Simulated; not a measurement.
Reactions of `[CH3][Al]([CH3])[CH2]Cl`.

Calculated with an electronic-structure code (gas phase, PBE0-D4/def2-TZVP geometries, no zero-point term in ΔE). CCSD(T)/CBS is the MP2 limit (def2-TZVPP, def2-QZVPP) plus CCSD(T) − MP2 in def2-TZVPP, frozen cores. This one scheme is used for every species. One conformer a species, not always the lowest. Close contacts that the SMILES don't draw, and that count in the energies: Cl···Al 2.50 Å in `[CH3][Al]([CH3])[CH2]Cl`.

```csv
reaction,HF/CBS(def2) (kJ/mol),MP2/CBS(def2) (kJ/mol),CCSD(T)/CBS(def2) (kJ/mol)
`[CH3][Al]([CH3])[CH2]Cl` + `CC[SiH3]` → `CC([SiH3])CCl` + `[CH3][AlH][CH3]`,41,43,45
`[CH3][Al]([CH3])[CH2]Cl` + H₂O → `[CH3][Al]([CH3])[OH]` + `CCl`,-157,-134,-132
`[CH3][Al]([CH3])[CH2]Cl` + `CBC=S` → `CB(C=S)CCl` + `[CH3][AlH][CH3]`,-12,5,4
`[CH3][Al]([CH3])[CH2]Cl` + H–F → `[CH3][Al]([CH3])[F]` + `CCl`,-219,-186,-185
`[CH3][Al]([CH3])[CH2]Cl` + H₂ → `[CH3][AlH][CH3]` + `CCl`,-44,0,-5
`[CH3][Al]([CH3])[CH2]Cl` + `O=C/C=C\O` → `[CH3][Al-]1([CH3])[O]C=CC=[O+]1` + `CCl`,-291,-249,-249
`[CH3][Al]([CH3])[CH2]Cl` + `BC` → `B[CH2][Al]([CH3])[CH3]` + `CCl`,-26,-33,-31
```

Largest T1 diagnostic: 0.019, for `CBC=S`.

Wall-clock times of runs on species here: PBE0-D4/def2-TZVP vibrational analysis (12 runs), 0.15 s to 4.7 min each. They ran on 2 to 4 threads of Arm Neoverse V2 (where recorded). Some shared hosts; development build.
